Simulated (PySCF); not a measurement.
C5H13N2, charge -1, singlet, at a GFN2-xTB geometry (a state made from the parent by changing its charge) (in this run its highest filled SCF level lies above zero, so its values depend strongly on the basis, on diffuse functions most of all). Base run: HF/STO-3G (PySCF).

Input for PySCF:
```python
from pyscf import gto, scf

mol = gto.M(
    atom='''
C     3.25888376    0.08130058   -0.52229184
N     2.06983320   -0.63771778   -0.39973296
C     0.99562116    0.23637008   -0.18119500
C    -0.29314507   -0.57105257   -0.01880496
N    -1.52944975    0.20942429   -0.05357704
C    -1.63585778    1.10804978    1.07131226
C    -2.68261696   -0.65752565   -0.11457957
H     3.28669800    0.83599633   -1.38407153
H     3.53353634    0.72516809    0.38664405
H     4.10097968   -0.60531566   -0.68305519
H     1.13677922    0.90442298    0.74222529
H     0.81921451    0.99224768   -1.02319503
H    -0.32221841   -1.27401665   -0.85369396
H    -0.22702747   -1.16152384    0.91193620
H    -2.53251886    1.72494191    0.96123670
H    -0.76124399    1.75331092    1.08711069
H    -1.69442622    0.57613399    2.03970965
H    -2.78136023   -1.31174396    0.77297929
H    -2.60817107   -1.29185739   -0.99745395
H    -3.59023608   -0.05256336   -0.19384765
''',
    basis='sto-3g',
    charge=-1,
    verbose=3,
)

mf = scf.RHF(mol)
mf.kernel()
mo_i, mo_e, stable_i, stable_e = mf.stability(internal=True, external=True, return_status=True, nroots=6, tol=1e-6)
print('internally stable:', stable_i, ' externally stable:', stable_e)
if not stable_e:
    umf = mf.to_uhf() if not hasattr(mf, 'xc') else mf.to_uks()
    umf.scf_summary = {}
    umf.kernel(umf.make_rdm1(mo_e, umf.mo_occ))
```

The bond that is stretched is that between atoms 9 and 1. A test that says stable can miss a lower solution.

Each row names what was changed in the base input (with any setting that the change needs).

| change | ΔE vs base (mEh) | <S^2> | E after following the instability (Eh) | <S^2> there | HOMO-LUMO gap (eV) | stability test says |
|---|---|---|---|---|---|---|
| base | 0.000 | 0.000 | - | - | 17.03 | stable |
| bond × 1.25 | 41.238 | 0.000 | - | - | 16.36 | stable |
| bond × 1.5 | 100.8 | 0.000 | -301.72901 | 0.33 | 13.32 | external instability |
| bond × 1.8 | 162.2 | 0.000 | -301.70388 | 0.77 | 10.76 | external instability |
| bond × 2.2 | 217.8 | 0.000 | -301.69058 | 0.94 | 7.92 | external instability |
| bond × 3.0 | 267.8 | 0.000 | -301.68513 | 1.00 | 4.60 | external instability |

Where a bond breaks into two radicals, a solution with restricted orbitals usually stops being the lowest and lies too high; an unrestricted one lies lower at the price of spin contamination, which <S^2> shows.
